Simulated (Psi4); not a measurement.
The Psi4 input:
```
memory 2 GB

molecule mol {
-1 1
  C     0.000000    0.198748   -0.787253
  Si    0.000000    0.198748    1.092916
  H     0.000000   -0.821014   -1.179150
  H    -0.883140    0.708629   -1.179150
  H     0.883140    0.708629   -1.179150
  H    -1.204844   -0.496869    1.615895
  H     1.204844   -0.496869    1.615895
}

set basis cc-pvdz
set reference rhf
set freeze_core true
set mp2_type conv
set scf_type pk
set puream true
set d_convergence 1e-8

energy('ccsd(t)')
print_variables()
```

### Question
What does this run give for the total energy, nuclear repulsion energy, coupled-cluster correlation energy (without the perturbative part), number of basis functions?

### Answer

- total energy = -329.951045 Ha
- nuclear repulsion energy = 55.6379 Eh
- coupled-cluster correlation energy (without the perturbative part) = -0.3048 Eh
- number of basis functions = 57

A gas-phase anion may not be bound at this level; its values then depend on the basis.
